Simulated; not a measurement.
Polarisabilities and homonuclear dispersion coefficients (atomic units). Level of theory: non-relativistic Kohn-Sham, exchange-only LDA, spin-unpolarised, spherical densities, point nucleus (a radial shooting solver on a logarithmic mesh with Libxc functionals). Response by self-consistent Sternheimer equations with the Hartree and adiabatic exchange-only LDA kernel. For heavy and open-shell atoms this level of theory can miss by tens of per cent. "Uncoupled" leaves out the induced potential. Quadrupole and octupole values are given only where no p, d or f shell is open. The Sternheimer factor gamma scales a distant field gradient at the nucleus by 1 - gamma.

Pt: configuration [Xe] 4f14 5d9 6s1; alpha1 (bohr^3) 63.81; alpha1, uncoupled 111.7; C6 601.1; recommended alpha1 48 +/- 4
Au+: configuration [Xe] 4f14 5d10; alpha1 (bohr^3) 13.30; alpha1, uncoupled 21.98; alpha2 (bohr^5) 95.30; alpha3 (bohr^7) 723.5; C6 97.90; C8 2512; Sternheimer gamma -50.9
Hg2+: configuration [Xe] 4f14 5d10; alpha1 (bohr^3) 7.533; alpha1, uncoupled 12.06; alpha2 (bohr^5) 34.17; alpha3 (bohr^7) 191.5; C6 48.71; C8 887.8; Sternheimer gamma -47.0
Tl3+: configuration [Xe] 4f14 5d10; alpha1 (bohr^3) 4.968; alpha1, uncoupled 7.806; alpha2 (bohr^5) 16.50; alpha3 (bohr^7) 73.86; C6 28.62; C8 411.3; Sternheimer gamma -42.8
Pb4+: configuration [Xe] 4f14 5d10; alpha1 (bohr^3) 3.570; alpha1, uncoupled 5.542; alpha2 (bohr^5) 9.350; alpha3 (bohr^7) 34.90; C6 18.53; C8 221.5; Sternheimer gamma -39.2
Bi5+: configuration [Xe] 4f14 5d10; alpha1 (bohr^3) 2.712; alpha1, uncoupled 4.176; alpha2 (bohr^5) 5.860; alpha3 (bohr^7) 18.75; C6 12.79; C8 131.4; Sternheimer gamma -36.0
Po6+: configuration [Xe] 4f14 5d10; alpha1 (bohr^3) 2.142; alpha1, uncoupled 3.279; alpha2 (bohr^5) 3.934; alpha3 (bohr^7) 11.01; Sternheimer gamma -33.3
At7+: configuration [Xe] 4f14 5d10; alpha1 (bohr^3) 1.740; alpha1, uncoupled 2.652; alpha2 (bohr^5) 2.776; alpha3 (bohr^7) 6.890; C6 6.906; C8 55.60; Sternheimer gamma -30.9
Rn8+: configuration [Xe] 4f14 5d10; alpha1 (bohr^3) 1.444; alpha1, uncoupled 2.194; alpha2 (bohr^5) 2.034; alpha3 (bohr^7) 4.531; C6 5.302; C8 38.52; Sternheimer gamma -28.8

Recommended values: Schwerdtfeger and Nagle, table of static dipole polarisabilities (2023 update), measured or computed.

Beside tabulated values, note that relativity, absent from the non-relativistic runs, is large for the heavy elements, and spin-unpolarised runs miss the spin-polarisation part of the exchange energy of open shells.

Run times: 9 timed runs behind this needed 0.65 to 3.4 s of wall time each (median 0.68 s), on one thread (processor not recorded).
